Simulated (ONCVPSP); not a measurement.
**Fm (Z = 100): ONCV pseudisation with PBE, fully relativistic reference atom.**

ONCVPSP 4.0.1 input, shortened (lines: element, Z, core and valence counts, functional; n l f; lmax; l rc ep ncon nbas qcut; lloc lpopt rc5 dvloc0; l nproj debl; icmod fcfact rcfact), PBE, fully relativistic:

```
  Fm 100.00   13    5        4      upf
    1    0    2.00
    2    0    2.00
    2    1    6.00
    3    0    2.00
    3    1    6.00
    3    2   10.00
    4    0    2.00
    4    1    6.00
    4    2   10.00
    4    3   14.00
    5    0    2.00
    5    1    6.00
    5    2   10.00
    5    3   11.00
    6    0    2.00
    6    1    6.00
    6    2    1.00
    7    0    2.00
    3
    0    2.40    0.00    4    7    5.70
    1    2.55    0.00    4    9    4.40
    2    3.00    0.00    4    9    4.40
    3    1.30    0.00    4    8   11.80
    3    5    1.30    0.00
    0    3    3.10
    1    2    0.70
    2    2    0.90
    3    0    1.50
    3    3.25    1.15
```

Open shells are filled in proportion to 2j + 1.

All-electron outer shells of the reference configuration (PBE, scalar-relativistic, ld1.x):

```json
{"shell": "5d", "level (eV)": "-142.21", "outermost node (bohr)": "0.37", "outermost maximum (bohr)": "0.68"}
{"shell": "6s", "level (eV)": "-64.33", "outermost node (bohr)": "0.66", "outermost maximum (bohr)": "1.13"}
{"shell": "6p", "level (eV)": "-28.20", "outermost node (bohr)": "0.76", "outermost maximum (bohr)": "1.38"}
{"shell": "5f", "level (eV)": "-9.73", "outermost node (bohr)": "0.37", "outermost maximum (bohr)": "0.81"}
{"shell": "7s", "level (eV)": "-4.88", "outermost node (bohr)": "1.48", "outermost maximum (bohr)": "3.03"}
{"shell": "6d", "level (eV)": "-1.60", "outermost node (bohr)": "0.90", "outermost maximum (bohr)": "2.16"}
```

Question: Does the generator finish with these settings?

Answer: No. ONCVPSP 4.0.1 stopped with "oncvpsp_r: lschvkbb convergence ERROR, n= 4 l= 3": the bound-state solver with the separable projectors failed.

Run time: the ONCVPSP run behind this lasted 2.4 s of wall time on one thread (processor not recorded). Command: `oncvpspr.x < Fm.dat > Fm.out`.
